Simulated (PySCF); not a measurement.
One of the candidates below gave these computed data.

All candidates are C3H11NSi.

* XPS: Si2p3/2 106.4, C1s 289.9, C1s 291.4 (×2), N1s 404.1, Si1s 1846.3 eV [ΔSCF SCAN, pcX-2 on the ionised atom, pcseg-1 elsewhere, spin-free X2C, 2p3/2 from a spin–orbit splitting computed afterwards within the 2p shell]
* UV, strongest line: among the 10 lowest singlet transitions: S9 at 8.59 eV (144 nm, f = 0.077) [TDDFT wB97X-D/def2-SVPD]
* UV, first state: lowest singlet excitation: 5.95 eV (208 nm, f = 0.009) [TDDFT wB97X-D/def2-SVPD]
* 13C NMR: chemical shifts (computed TMS as zero) by class: 40.2 (2 C), -2.4 (1 C) ppm [GIAO PBE0/pcSseg-1]
* NMR, other nuclei: isotropic shieldings of nuclei other than C and H, by class: 249 (1 N), 368 (1 Si) ppm [GIAO PBE0/pcSseg-1]
* 1H NMR: chemical shifts (computed TMS as zero) by class: 4.67 (2 H), 2.51 (6 H), 0.01 (3 H) ppm [GIAO PBE0/pcSseg-1]
* Rotational structure: rotational constants A, B, C: 5.750, 2.439, 2.201 GHz [PBE0-D3(BJ)/def2-SVP]
* Triplet: lowest triplet excitation (Tamm–Dancoff): 5.86 eV [TDA wB97X-D/def2-SVPD]
* Polarisability: 74.0 au [wB97X-D/def2-SVPD]

Electronic properties: PySCF, gas phase, density fitting. Levels stand in brackets. The structure is a single PBE0-D3(BJ)/def2-SVP conformer in the gas phase; no vibrational or solvent corrections. NMR values are class means; diastereotopic atoms form classes of their own.

**Question.** Which candidate is it?
A. `[H][Si]([H])(C)N(C)C` (SiH2Me(NMe2))
B. `[H][Si]([H])(C)NCC` (SiH2Me(NHEt))
C. `[H][Si](C)(C)NC` (SiHMe2(NHMe))

**Answer.** A. It is `[H][Si]([H])(C)N(C)C`. 3 carbons fall into 2 classes; from least to most shielded: carbon bonded to N and 3 H (40.2 ppm, 2 C), carbon bonded to Si and 3 H (-2.4 ppm). Hydrogen classes from least to most shielded: 2 H on a silicon bonded to C, N and 2 H (4.67 ppm), 6 H on 2 like atoms (carbon bonded to N and 3 H) (2.51 ppm), 3 H on a carbon bonded to Si and 3 H (0.01 ppm). The other shieldings belong to: 249 ppm, nitrogen bonded to 2 C and Si; 368 ppm, silicon bonded to C, N and 2 H. The core levels belong to: Si2p3/2 106.4 eV, silicon bonded to C, N and 2 H; C1s 289.9 eV, carbon bonded to Si and 3 H; C1s 291.4 eV, carbon bonded to N and 3 H; N1s 404.1 eV, nitrogen bonded to 2 C and Si; Si1s 1846.3 eV, silicon bonded to C, N and 2 H. The optimised geometry has point group Cs and is an asymmetric top.

The others, at the same levels:
- `[H][Si]([H])(C)NCC` fails: it has 3 carbon classes against 2; its computed 13C shifts are 42.2 (1 C), 21.9 (1 C), -4.8 (1 C) ppm, core binding energies are Si2p3/2 106.5, C1s 290.1, C1s 290.5, C1s 291.4, N1s 404.1, Si1s 1846.3 eV and 1H shifts are 4.79 (2 H), 2.82 (2 H), 1.06 (3 H), 0.23 (3 H), -0.45 (1 H) ppm.
- `[H][Si](C)(C)NC` fails: its computed core binding energies are Si2p3/2 106.2, C1s 290.0 (×2), C1s 291.4, N1s 404.1, Si1s 1846.1 eV, rotational constant A is 5.178 GHz (against 5.750 GHz) and smallest rotational constant is 1.945 GHz (against 2.201 GHz).

Time and hardware: 8 timed runs behind this (inputs of 16 atoms) took 19 to 92 s of wall time each (median 49 s), on one thread of Arm Neoverse N1 or Arm Neoverse V1. Among them: PBE0/pcSseg-1 NMR shielding (2 runs), 19 to 33 s each; PBE0-D3(BJ)/def2-SVP geometry optimisation (2 runs), 54 to 60 s each; TDDFT wB97X-D/def2-SVPD, 92 s. This isn't a like-for-like benchmark. The hosts were shared with other jobs.
